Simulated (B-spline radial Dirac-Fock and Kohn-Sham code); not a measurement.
The computed values come from a B-spline atomic structure program: Dirac-Fock orbitals of the configuration average with a finite nucleus.

Q: This computed X-ray form factor belongs to an atom or ion in its tabulated ground configuration. Which?

| sin θ/λ (Å⁻¹) | f₀ |
| --- | --- |
| 0.05 | 78.691 |
| 0.1 | 77.778 |
| 0.7 | 47.542 |
| 1 | 36.840 |
| 1.1 | 34.168 |
| 1.4 | 27.559 |
| 1.6 | 23.976 |
| 1.8 | 20.997 |
| 2 | 18.625 |

A: Am¹⁶⁺, with 79 electrons in [Xe] 4f14 5d10 6s1. f₀ tends to the number of electrons as s goes to zero, which the first rows give only roughly, and the rate of fall reflects the nuclear charge, 95.

Q: This computed X-ray form factor belongs to an atom or ion in its tabulated ground configuration. Which?

| sin θ/λ (Å⁻¹) | f₀ |
| --- | --- |
| 0.2 | 4.941 |
| 0.3 | 4.868 |
| 0.5 | 4.647 |
| 1 | 3.805 |
| 1.1 | 3.617 |
| 1.8 | 2.451 |
| 2.5 | 1.775 |
| 3 | 1.526 |
| 4 | 1.256 |

A: Fe²¹⁺, with 5 electrons in [He] 2s2 2p1. f₀ tends to the number of electrons as s goes to zero, which the first rows give only roughly, and the rate of fall reflects the nuclear charge, 26.
